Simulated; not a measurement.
The numbers below are computed, except where a source is named.
The curium anion Cm- inside a hard spherical wall (all orbitals vanish at R), configuration held at [Rn] 5f7 6d2 7s2 and not refilled when levels cross. Level of theory: scalar-relativistic Kohn-Sham, PBEsol, spin-polarised, spherical densities, point nucleus; open shells are filled with parallel spins first (spin-orbit coupling, left out, can overturn this in heavy ions) (a radial shooting solver on a logarithmic mesh with Libxc functionals). Eigenvalues in eV for spin up, with the zero of energy where the potential of the charges vanishes at infinity; a dash marks a level that is unbound or too diffuse for the functional's potential to be trusted. A positive occupied level is held by the wall or, in an anion where self-interaction has pushed it up, behind a barrier. The pressure on the wall is -dE/dV.

R (bohr)  E (hartree)  kinetic (hartree)    e(6p)   e(5f)   e(7s)   e(6d)  e(7p, empty)  e(7d, empty)  pressure (GPa)
12        -31218.5062          37502.591  -21.244  -2.366  -0.160   2.517         2.591         5.095          0.0482
7         -31218.4043          37503.009  -18.221   0.693   2.244   5.201         6.547        14.123            3.62
6         -31218.2864          37503.451  -16.458   2.520   4.156   6.975         9.657        20.026            11.4
4         -31217.0853          37508.018   -8.433  11.446  18.333  17.001        31.465        54.067             238
3.5       -31215.8749          37512.811   -3.360  17.235  30.033  24.056        48.021        76.746             667
3         -31213.1023          37523.642    5.996  27.429  53.383  37.285        78.937        116.50            2190
2.5       -31205.9092          37550.302   25.854  46.718  104.43  65.296        142.13        193.10            8650
2         -31184.1198          37625.471   76.702  87.084  228.94  134.73        287.90        360.07           44300
1.5       -31100.3201          37894.152   248.91  192.07  592.26  347.18        693.70        798.72          342000

Run times: 9 timed runs behind this took 0.34 to 0.39 s of wall time each (median 0.36 s), on one thread (processor not recorded).
